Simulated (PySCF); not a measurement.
A geometry optimisation was started from the structure below. [BFH]+ (intended: bonds B1–F2, B1–H3), positions of B1 and F2 exchanged.

```xyz
3

B      1.1891     0.0263     0.0132
F     -0.0080     0.0000    -0.0001
H     -1.1811    -0.0263    -0.0132
```
Charge +1, spin multiplicity 1.

Task: What does the optimisation end at, by B3LYP-D3(BJ)/def2-SVP, restricted, density fitting in PySCF?

Result: After 9 energy evaluations the energy has fallen by 35.1 kcal/mol and it rearranges. Against the start: Newly counted as bonds: F2–H3 (1.17 → 0.97 Å). The end point (C∞v): saddle of order 2, 296i, 296i cm⁻¹. The lowest imaginary mode moves mainly H3. The symmetry of the start probably held the run here.
Displaced along the imaginary mode, the structure relaxes by a further 0.88 kcal/mol and now the bonds are those of the previous point (now against before: sorted bond angles differing by up to 44°). The end point (Cs): minimum.

Final geometry:
```xyz
3

B      1.3351    -0.0182     0.0877
F     -0.2862     0.0957    -0.2045
H     -1.0898    -0.1859     0.2521
```

Another start of this set ends 88.9 kcal/mol lower at this level (the intended structure, bonds B1–F2, B1–H3; C∞v). Bonds are judged by distance (1.2 times the sum of covalent radii, 1.32 for bridging hydrogen, 1.5 where pieces are held stiffly; atoms across a flat four-ring of two O, N, S or halogen bridges, and doubly bridged s-block atoms, are not joined).
